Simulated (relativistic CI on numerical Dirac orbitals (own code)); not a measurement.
Computed by Dirac-Coulomb-Breit CI, separate exchange-only KLI orbitals for each configuration, QED by a radiative potential, unscaled Slater integrals (own radial code, finite nucleus).

The strongest absorption lines from the ground level of an ion, among the configurations computed and to levels below about 6340 eV (vacuum wavelength in Å, gf): 2.7014 (0.15), 2.7156 (0.13), 2.7168 (0.11), 2.9476 (0.16), 2.9486 (0.28), 4.2121 (0.25), 13.152 (1.6), 64.184 (0.15).

Question: Which ion is it?
A. Bh76+
B. Bh78+
C. Md72+
D. Bh80+

Answer: B. Bh78+ has 29 electrons and the ground level 3d10.4s 2S_1/2; the strongest line goes to 3d10.4p 2P°_3/2. The pattern of lines fixes the number of electrons, and along that sequence the line energies rise steadily with the charge (about as its square where n changes within one kind of shell, about linearly where n is kept but much faster in heavy ions where fine structure, which grows about as Z⁴, sets the gap, and irregularly where shells cross), which fixes Z. Configurations outside the model, such as inner-shell arrays, can give stronger lines. At this charge energies of transitions that change n are usually good to better than 1 %, and those within a shell (Δn = 0) to a few per cent.

LS names give the leading component of a level, which can be under half, so a name can repeat, a term be missing and a line seem to break the LS rules.

Timing: the calculation behind this took 1.3 s of wall time on one thread (processor not recorded).
